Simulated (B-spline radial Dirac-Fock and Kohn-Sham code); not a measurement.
**Photoelectron lines of Nb⁺ at Mg Kα (1253.6 eV)**

System: the Nb⁺ ion, 1s2 2s2 2p6 3s2 3p6 3d10 4s2 4p6 4d4.

Model: the independent-particle Dirac-Slater model, thresholds from Dirac-Fock. Program: a B-spline atomic structure program. The asymmetry parameter β is from the dipole term alone. Kinetic energies are from the vacuum level. Open shells are spread statistically over j, without multiplet splitting.

The last column is dσ/dΩ = σ/(4π) · [1 − (β/2) P₂(cos θ)] at θ = 90° from the beam of unpolarised light.

```csv
subshell,electrons,binding (eV),kinetic (eV),σ (kb),β,dσ/dΩ (kb/sr)
3s,2,484.1,769.5,41.8,2.00,4.98
3p1/2,2,394.0,859.6,54.6,1.61,6.08
3p3/2,4,378.3,875.3,108,1.63,12.1
3d3/2,4,219.6,1034.0,76.4,1.23,7.95
3d5/2,6,216.9,1036.7,?,?,?
4s,2,75.89,1177.7,7.46,2.00,0.890
4p1/2,2,48.79,1204.8,7.56,1.67,0.852
4p3/2,4,46.71,1206.9,14.7,1.69,1.66
4d3/2,1.6,12.55,1241.1,1.96,1.26,0.205
4d5/2,2.4,12.40,1241.2,2.83,1.24,0.295
```

Question: What are σ and β for 3d5/2?

Answer: σ = 111 kb, the largest of all subshells and 26 % of the total, and β = 1.21, which gives dσ/dΩ = 11.5 kb/sr.

Values without a named source are computed, but for edge energies of neutral atoms, which are taken from tables.
